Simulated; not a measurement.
Reaction (formal exchange of groups at the Si–Si bond): `C=N[SiH](N)[SiH3]` + `CC[SeH]` → `[SiH3]CC[SeH]` + `C=N[SiH2]N`

Calculated with an electronic-structure code (gas phase, PBE0-D4/def2-TZVP geometries, no zero-point term in ΔE). CCSD(T)/CBS is the MP2 limit (def2-TZVPP, def2-QZVPP) plus CCSD(T) − MP2 in def2-TZVPP, frozen cores. Functionals use def2-TZVPP. B3LYP here is the variant with VWN-RPA as its local correlation; programs differ in this. For Se outer-core shells are correlated without core-valence functions, which leaves a few kJ/mol of doubt a bond. Scalar relativity is left out up to krypton. One conformer a species, not always the lowest.

(1) Is it downhill or uphill in electronic energy at CCSD(T)/CBS, and by how much? (An estimate is asked.)

(2) What do these levels give: PBE-D4, B3LYP-D4, PBE, r2SCAN, PBE0, B3LYP, MP2/def2-TZVPP, HF/def2-QZVPP, MP2/def2-QZVPP, SCS-MP2/def2-QZVPP, HF/CBS(def2), MP2/CBS(def2)? (Estimate.)

Largest T1 diagnostic among the species: 0.013.

Results:

(1) The calculation gave: Uphill: ΔE = +4.0 kJ/mol.

(2) The program gave: PBE-D4 17.5, B3LYP-D4 8.7, PBE 16.7, r2SCAN 9.6, PBE0 13.3, B3LYP 7.4, MP2/def2-TZVPP -2.0, HF/def2-QZVPP -1.7, MP2/def2-QZVPP -2.2, SCS-MP2/def2-QZVPP -2.4, HF/CBS(def2) -1.8, MP2/CBS(def2) -1.9 kJ/mol.

From PBE to PBE0 (25 % exact exchange), in def2-TZVPP and without D4, ΔE moves by −3.4 kJ/mol.

Wall times of runs on species here (9 to 13 atoms): PBE-D4/def2-TZVPP single point (4 runs), 2.7 to 3.4 s each; CCSD(T)/def2-TZVPP single point (4 runs), 62 s to 4.3 min each. They ran on 2 to 4 threads of various Arm Neoverse and Intel Xeon processors (where recorded). Some hosts were shared with other jobs. The program was a development build.
